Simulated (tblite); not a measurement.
Compound: C₅H₁₄GeSe.
Atom-mapped SMILES: `[CH3:1][C:2]([CH3:3])([CH3:4])[CH2:5][Se:6][GeH3:7]` (hydrogens: H8, H9, H10 on C1; H11, H12, H13 on C3; H14, H15, H16 on C4; H17, H18 on C5; H19, H20, H21 on Ge7)

Computed with GFN2-xTB (tblite), gas phase: L-BFGS steps from a force-field or distance-geometry start until the largest atomic force falls under 0.01 eV/Å.

Step 50: E = -625.0267 eV
```
atom  x, y, z in Å  |  force x, y, z in eV/Å
C1     -0.1579   -0.2903   -1.4838    0.019  -0.039   0.027
C2     -0.7368   -0.2551   -0.0681    0.005  -0.093   0.012
C3     -0.7143    1.1603    0.5079   -0.072  -0.083  -0.068
C4     -2.1979   -0.7302   -0.1152   -0.021   0.021   0.020
C5      0.0069   -1.2371    0.8436    0.074  -0.014  -0.001
Se6     2.0160   -1.2901    0.8877   -0.096   0.056   0.026
Ge7     2.8527    0.8731    0.7688   -0.036   0.051   0.028
H8     -0.4186   -1.2261   -1.9728   -0.033  -0.009  -0.010
H9     -0.5261    0.5353   -2.0905   -0.029  -0.051   0.079
H10     0.9282   -0.2379   -1.4478    0.034   0.109  -0.042
H11     0.2993    1.5478    0.5742    0.047   0.015  -0.011
H12    -1.2919    1.8243   -0.1271   -0.020   0.075  -0.075
H13    -1.1653    1.1751    1.4974    0.063  -0.017   0.057
H14    -2.6797   -0.6146    0.8526    0.041  -0.056   0.059
H15    -2.7621   -0.1430   -0.8333    0.013   0.063  -0.076
H16    -2.2566   -1.7747   -0.4094   -0.019  -0.016  -0.012
H17    -0.3058   -1.1196    1.8840   -0.022   0.012  -0.078
H18    -0.2082   -2.2612    0.5226   -0.018   0.045   0.094
H19     2.5978    1.4591   -0.5968    0.050   0.081   0.011
H20     4.3327    0.7376    0.9563    0.043  -0.040  -0.028
H21     2.3788    1.8841    1.7904   -0.023  -0.109  -0.012
```

Step 51: E = -625.0332 eV
```
atom  x, y, z in Å  |  force x, y, z in eV/Å
C1     -0.1623   -0.2925   -1.4850    0.038  -0.049  -0.091
C2     -0.7375   -0.2538   -0.0675    0.042  -0.014  -0.090
C3     -0.7126    1.1649    0.4984   -0.011  -0.009  -0.042
C4     -2.2007   -0.7278   -0.1076    0.064   0.015   0.002
C5      0.0137   -1.2371    0.8371   -0.045   0.033  -0.013
Se6     2.0138   -1.3061    0.8577   -0.017   0.099   0.021
Ge7     2.8504    0.8651    0.7809   -0.005  -0.028   0.047
H8     -0.3908   -1.2512   -1.9497    0.021   0.029   0.009
H9     -0.5676    0.4983   -2.1186   -0.015  -0.078   0.173
H10     0.9242   -0.1896   -1.4618   -0.095   0.071  -0.019
H11     0.3029    1.5550    0.5689   -0.024  -0.033  -0.031
H12    -1.2839    1.8254   -0.1480   -0.005   0.051  -0.034
H13    -1.1666    1.1918    1.4871    0.052  -0.025   0.030
H14    -2.6631   -0.6298    0.8735    0.022  -0.069  -0.032
H15    -2.7727   -0.1255   -0.8123    0.059  -0.043   0.025
H16    -2.2466   -1.7708   -0.4180   -0.102   0.075   0.002
H17    -0.2900   -1.1109    1.8768   -0.027   0.015   0.010
H18    -0.2258   -2.2573    0.5240    0.026   0.003   0.087
H19     2.6039    1.4645   -0.5754    0.036   0.107  -0.046
H20     4.3316    0.7412    0.9722    0.031  -0.056  -0.026
H21     2.3710    1.8631    1.8082   -0.045  -0.092   0.019
```

Step 52: E = -625.0359 eV
```
atom  x, y, z in Å  |  force x, y, z in eV/Å
C1     -0.1619   -0.2933   -1.4851    0.024  -0.054  -0.051
C2     -0.7375   -0.2546   -0.0680    0.044   0.018  -0.091
C3     -0.7131    1.1646    0.4960    0.023   0.034  -0.025
C4     -2.2010   -0.7273   -0.1067    0.077   0.001  -0.018
C5      0.0149   -1.2365    0.8363   -0.076   0.047  -0.006
Se6     2.0118   -1.3061    0.8568    0.013   0.085   0.012
Ge7     2.8493    0.8642    0.7830    0.015  -0.038   0.025
H8     -0.3866   -1.2526   -1.9460    0.026  -0.027  -0.015
H9     -0.5712    0.4911   -2.1200   -0.053  -0.012   0.132
H10     0.9226   -0.1815   -1.4639   -0.057   0.057  -0.009
H11     0.3032    1.5563    0.5648   -0.054  -0.047  -0.039
H12    -1.2851    1.8250   -0.1514    0.003   0.032  -0.012
H13    -1.1634    1.1935    1.4870    0.046  -0.027   0.006
H14    -2.6600   -0.6355    0.8768    0.018  -0.060  -0.049
H15    -2.7737   -0.1211   -0.8088    0.065  -0.063   0.052
H16    -2.2450   -1.7692   -0.4221   -0.117   0.081   0.002
H17    -0.2888   -1.1086    1.8748   -0.033   0.025   0.047
H18    -0.2288   -2.2561    0.5274    0.033  -0.027   0.067
H19     2.6044    1.4680   -0.5718    0.033   0.104  -0.044
H20     4.3317    0.7388    0.9704    0.017  -0.054  -0.020
H21     2.3693    1.8578    1.8114   -0.048  -0.075   0.036
```

Step 53: E = -625.0436 eV
```
atom  x, y, z in Å  |  force x, y, z in eV/Å
C1     -0.1659   -0.2978   -1.4912   -0.001  -0.070  -0.085
C2     -0.7371   -0.2513   -0.0743    0.027   0.086  -0.036
C3     -0.7124    1.1710    0.4811    0.091   0.119  -0.007
C4     -2.1999   -0.7232   -0.0972    0.031  -0.030  -0.066
C5      0.0216   -1.2293    0.8274   -0.107   0.042   0.047
Se6     2.0135   -1.3174    0.8279    0.033   0.071  -0.009
Ge7     2.8474    0.8532    0.8015    0.059  -0.053  -0.075
H8     -0.3484   -1.2838   -1.9193    0.100   0.051  -0.012
H9     -0.6196    0.4440   -2.1477   -0.049  -0.016   0.146
H10     0.9114   -0.1200   -1.4747   -0.113  -0.009  -0.034
H11     0.3070    1.5612    0.5497   -0.113  -0.061  -0.060
H12    -1.2810    1.8292   -0.1755    0.037  -0.015   0.060
H13    -1.1586    1.2106    1.4755    0.033  -0.040  -0.070
H14    -2.6423   -0.6630    0.8985    0.042  -0.028  -0.123
H15    -2.7872   -0.1020   -0.7780    0.103  -0.111   0.124
H16    -2.2416   -1.7571   -0.4386   -0.148   0.075   0.003
H17    -0.2669   -1.0926    1.8679   -0.052   0.057   0.099
H18    -0.2413   -2.2479    0.5362    0.052  -0.075   0.031
H19     2.6076    1.4786   -0.5476    0.035   0.095  -0.013
H20     4.3326    0.7303    0.9814   -0.012  -0.044   0.000
H21     2.3521    1.8242    1.8378   -0.048  -0.042   0.079
```

**Question.** Estimate the geometry and energy of step 54. (The exact step hangs on the optimiser's Hessian estimate; all steps are aligned on step 53, rigid shifts and turns removed.)

**Answer.** E = -625.0511 eV, largest force 0.183 eV/Å
```
atom  x, y, z in Å  |  force x, y, z in eV/Å
C1     -0.1657   -0.3027   -1.4959   -0.026  -0.004   0.059
C2     -0.7359   -0.2496   -0.0803   -0.006   0.079   0.058
C3     -0.7127    1.1741    0.4711    0.091   0.137   0.021
C4     -2.1974   -0.7209   -0.0943   -0.008  -0.075  -0.065
C5      0.0219   -1.2226    0.8250   -0.058   0.015   0.106
Se6     2.0139   -1.3160    0.8243    0.017   0.006  -0.039
Ge7     2.8466    0.8475    0.8100    0.082  -0.010  -0.163
H8     -0.3269   -1.2943   -1.9078    0.116  -0.062  -0.068
H9     -0.6393    0.4182   -2.1530   -0.125   0.091   0.016
H10     0.9021   -0.0883   -1.4799   -0.018  -0.047  -0.046
H11     0.3071    1.5628    0.5332   -0.092  -0.031  -0.074
H12    -1.2859    1.8296   -0.1867    0.061  -0.039   0.115
H13    -1.1474    1.2165    1.4727    0.020  -0.044  -0.152
H14    -2.6315   -0.6855    0.9067    0.057   0.016  -0.137
H15    -2.7909   -0.0911   -0.7592    0.067  -0.068   0.111
H16    -2.2452   -1.7467   -0.4544   -0.127   0.012  -0.014
H17    -0.2595   -1.0798    1.8661   -0.072   0.085   0.117
H18    -0.2444   -2.2437    0.5487    0.046  -0.090  -0.008
H19     2.6090    1.4925   -0.5352    0.034   0.066   0.034
H20     4.3334    0.7171    0.9757   -0.029  -0.025   0.027
H21     2.3396    1.7998    1.8542   -0.029  -0.012   0.103
```

The energy changes by -0.0075 eV. The first-order estimate −F·Δx gives -0.0115 eV and the mean of the old and new forces, exact on a quadratic surface, -0.0076 eV. The step makes an angle of 76° with the force vector and moves no atom by more than 0.033 Å.

The cost below is that of the whole relaxation. The run took 2.8 s of wall time on one thread of an Arm Neoverse N1, no GPU, shared host.
